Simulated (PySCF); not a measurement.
# C₆ coefficients of unlike pairs at revPBE

Calculated with PySCF 2.14 from the dipole response of each species, C₆(A,B) = (3/π) ∫ α_A(iu) α_B(iu) du, in atomic units, from isotropic polarisabilities. For ions this is the dispersion term alone; charge-induced terms of lower order in 1/R come first.

```json
{"species": "N⁺", "configuration": "[He] 2s2 2p2 (3P)", "basis": "aug-cc-pCVTZ-DK (7s6p4d2f)", "relativity": "spin-free X2C", "α (bohr³)": "3.917", "C₆ (like pair)": "8.517"}
{"species": "Rn", "configuration": "[Rn] (1S)", "basis": "aug-cc-pVQZ-PP with one added diffuse shell each of s, p, d, f, g type with ECP60MDF (8s8p6d4f3g)", "relativity": "core potential", "α (bohr³)": "35.83", "C₆ (like pair)": "440.2"}
{"species": "P²⁺", "configuration": "[Ne] 3s2 3p1 (2P)", "basis": "aug-cc-pwCVQZ (10s9p7d5f3g)", "relativity": "none", "α (bohr³)": "9.299", "C₆ (like pair)": "33.65"}
```

Q: Estimate C₆ for P²⁺ with N⁺.

A: The integral gives 16.60. The combination rule 2 C_A C_B / (C_A α_B/α_A + C_B α_A/α_B) gives 16.67 and the geometric mean 16.93.

No spin-orbit coupling is included.

The other pairs:

```csv
pair,C₆
"P²⁺, Rn",121.6
"Rn, N⁺",59.87
```
